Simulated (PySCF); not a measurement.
C4H12BeSi, singlet, at a GFN2-xTB geometry (such geometries of metal compounds can be far from the true shape), atoms displaced at random by about 0.03 Å a coordinate.

Input for PySCF:
```python
from pyscf import gto, scf, dft

mol = gto.Mole()
mol.atom = '''
    Be    0.075966   -0.660357   -0.055604
    C    -0.207322    1.068584    0.139455
    C    -1.610227    1.497491    0.281553
    C     0.683460    1.637393    1.337507
    C     0.368473    1.897325   -1.167326
    H    -1.728371    2.526730    0.382195
    H    -2.053895    1.061346    1.114209
    H    -2.229817    1.205581   -0.579250
    H     0.325703    1.150512    2.190664
    H     1.729129    1.449705    1.239329
    H     0.492140    2.663580    1.323462
    H     1.435201    1.670869   -1.324178
    H    -0.143229    1.526487   -2.039158
    H     0.254052    2.871202   -1.068481
    Si    0.328718   -2.808719   -0.227767
    H     0.550969   -3.363557   -1.643094
    H    -0.781059   -3.655359    0.246398
    H     1.434975   -3.409098    0.515948
'''
mol.basis = 'sto-3g'
mol.charge = 0
mol.spin = 0
mol.verbose = 4
mol.build()

mf = dft.RKS(mol)
mf.xc = 'b3lyp'
mf.kernel()
g = mf.nuc_grad_method()
grad = g.kernel()
```

Question: Estimate the total energy that PySCF with B3LYP/STO-3G, gradient returns for this input.

Answer: -458.4260 Eh

Question: What is the computed nuclear repulsion energy (B3LYP/STO-3G, gradient)?

Answer: 246.4880 Eh

Question: Estimate the HOMO-LUMO gap that B3LYP/STO-3G, gradient returns for this input.

Answer: 6.87 eV

Question: What is the computed dipole moment (B3LYP/STO-3G, gradient)?

Answer: 0.66 D

Question: What Mulliken (on the basis functions themselves) charges in atom order does B3LYP/STO-3G, gradient give?

Answer: Be1 0.07, C2 -0.05, C3 -0.26, C4 -0.26, C5 -0.26, H6 0.08, H7 0.08, H8 0.07, H9 0.08, H10 0.08, H11 0.08, H12 0.06, H13 0.07, H14 0.09, Si15 0.45, H16 -0.13, H17 -0.13, H18 -0.13
